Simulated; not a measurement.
Values are calculated unless marked as measured or tabulated.
The tantalum ion Ta+, 72 electrons, occupied as [Kr] 4d10 4f14 5s2 5p5.75 5d3 6s1 5f0.25 (fractional occupations, a model configuration).

Code: a radial shooting solver on a logarithmic mesh with Libxc functionals. Model: Dirac Kohn-Sham, LDA (Slater exchange, Perdew-Wang correlation), spin-unpolarised, spherical densities, point nucleus; open shells fill j = l - 1/2 first.

Energy parts (eV):
part                       energy
total                  -424932.17
kinetic                 477005.71
electron-nucleus      -1059490.53
Hartree                 165926.28
exchange-correlation     -8373.64

Orbitals (lengths in bohr, moments of r in powers of bohr; <r^-3> diverges for s and p1/2; r(max) is where P^2 peaks; r(90%) holds 90 % of the orbital's charge):
orbital,occ.,eigenvalue (eV),r(90%),<r^2>,r(max),<r^-3>,small-component weight
1s1/2,2,-67232.01,0.0340,0.0004792,0.01168,-,7.55e-02
2s1/2,2,-11552.66,0.122,0.007323,0.06709,-,1.71e-02
2p1/2,2,-11044.11,0.108,0.005236,0.04993,-,1.71e-02
2p3/2,4,-9775.186,0.118,0.006439,0.05667,15560,1.55e-02
3s1/2,2,-2653.208,0.301,0.04794,0.1891,-,5.60e-03
3p1/2,2,-2426.861,0.292,0.04403,0.1771,-,5.55e-03
3p3/2,4,-2153.760,0.313,0.05066,0.1910,3498,5.08e-03
3d3/2,4,-1770.523,0.285,0.03935,0.1496,603.9,4.97e-03
3d5/2,6,-1710.991,0.291,0.04117,0.1535,516.1,4.84e-03
4s1/2,2,-547.8893,0.660,0.2381,0.4294,-,1.84e-03
4p1/2,2,-454.6303,0.677,0.2460,0.4294,-,1.75e-03
4p3/2,4,-391.5147,0.725,0.2823,0.4589,807.9,1.57e-03
4d3/2,4,-238.0519,0.776,0.3099,0.4563,121.6,1.38e-03
4d5/2,6,-226.4573,0.793,0.3237,0.4657,101.7,1.33e-03
5s1/2,2,-82.4990,1.58,1.359,0.9881,-,4.02e-04
5p1/2,2,-55.3412,1.78,1.680,1.063,-,3.27e-04
5p3/2,3.75,-46.4502,1.94,1.989,1.150,111.4,2.79e-04
4f5/2,6,-35.5384,1.06,0.5094,0.4378,17.81,9.14e-04
4f7/2,8,-33.5507,1.08,0.5284,0.4430,16.96,8.93e-04
6s1/2,1,-13.1437,4.33,10.03,2.618,-,5.69e-05
5d3/2,3,-12.8637,3.15,4.771,1.531,7.408,1.22e-04
5d5/2,0,-12.1836,3.26,5.110,1.580,5.975,1.14e-04
5f5/2,0.25,-1.7599,16.1,137.8,10.26,0.004266,2.41e-06
5f7/2,0,-1.7597,16.1,137.9,10.27,0.004371,2.42e-06

The highest occupied level is 5f5/2 at -1.760 eV. The configuration is held as typed, so some empty levels lie below it. The density falls to 0.001 e/bohr^3 at r = 4.28 bohr.

The run behind this took 0.29 s (wall time) on one thread (processor not recorded).
